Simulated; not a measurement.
Species: U2+. Configuration: [Rn] 5f4.

All-electron calculation, Dirac Kohn-Sham, PBE, spin-unpolarised, spherical densities, point nucleus; open shells fill j = l - 1/2 first. Program: a radial shooting solver on a logarithmic mesh with Libxc functionals.

Energy parts (eV):
part                       energy
total                  -764157.97
kinetic                 937883.71
electron-nucleus      -1973238.04
Hartree                 284220.41
exchange-correlation    -13024.06

Orbitals (lengths in bohr, moments of r in powers of bohr; <r^-3> diverges for s and p1/2; r(90%) holds 90 % of the orbital's charge):
orbital,occ.,eigenvalue (eV),<r^-3>,r(90%)
1s1/2,2,-115843.9,-,0.0253
2s1/2,2,-21640.42,-,0.0894
2p1/2,2,-20861.33,-,0.0775
2p3/2,4,-17031.41,35330,0.0910
3s1/2,2,-5468.095,-,0.217
3p1/2,2,-5115.339,-,0.209
3p3/2,4,-4232.835,8762,0.235
3d3/2,4,-3676.843,1559,0.210
3d5/2,6,-3497.914,1200,0.217
4s1/2,2,-1399.176,-,0.458
4p1/2,2,-1240.487,-,0.462
4p3/2,4,-1010.447,2310,0.513
4d3/2,4,-758.4891,385.4,0.521
4d5/2,6,-716.2112,288.6,0.536
4f5/2,6,-385.1538,71.13,0.546
4f7/2,8,-374.1433,66.58,0.554
5s1/2,2,-316.9443,-,0.943
5p1/2,2,-255.5188,-,0.990
5p3/2,4,-201.2765,542.2,1.10
5d3/2,4,-111.7652,74.25,1.27
5d5/2,6,-103.7699,54.77,1.31
5f5/2,4,-13.4370,5.271,2.54
5f7/2,0,-12.6748,4.738,2.65
6s1/2,2,-57.6204,-,2.12
6p1/2,2,-40.2748,-,2.41
6p3/2,4,-31.7756,81.24,2.76

The highest occupied level is 5f5/2 at -13.437 eV. The density falls to 0.001 e/bohr^3 at r = 3.85 bohr. For comparison, the ionisation energy in NIST's Atomic Spectra Database is 19.8 eV (measured). In exact Kohn-Sham theory the highest level is minus the ionisation energy, but local and semilocal functionals leave it too shallow, through self-interaction and a potential that decays too fast; potentials with the right tail come closer. Summed over all electrons, <r^2> = 58.30 bohr^2, which gives a Langevin (diamagnetic) susceptibility term of -46.2 x 10^-6 cm^3/mol.

Beside tabulated values, note that spin-unpolarised runs miss the spin-polarisation part of the exchange energy of open shells.

Timing: the calculation behind this took 0.2 s of wall time on one thread (processor not recorded).
